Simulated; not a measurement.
The gradient vanishes at this geometry of WO(OH)4 (point group Cs).

```xyz
10

W      0.0046    -0.0046     0.3635
O     -0.0984     0.0984     2.0452
O      1.8491    -0.1109    -0.1238
H      2.4080     0.6419     0.0848
O      0.0841     1.8288    -0.1510
H      0.2978     2.1855    -1.0143
O     -1.8288    -0.0841    -0.1510
H     -2.1855    -0.2978    -1.0143
O      0.1109    -1.8491    -0.1238
H     -0.6419    -2.4080     0.0848
```
Charge 0, spin multiplicity 1.

### Question
A frequency calculation with PBE0/def2-TZVP with def2 ECPs, restricted follows. What does it show?

### Answer
First-order saddle, 140i cm⁻¹. Modes (cm⁻¹): 140i, 116, 138, 180, 242, 281 (the lowest ones). The lowest imaginary mode moves mainly H8, H6, H4, H10. Stepping along it and relaxing lowers the energy by 0.224 eV: the bonds are kept, in a shape that is square pyramidal (that point against this one: another conformation, H–O–W–O torsions 0/5/16/48/52/55° against 4/38/60°), and the point group is then C1 (minimum). Spin–orbit coupling is left out, which matters for heavy atoms.
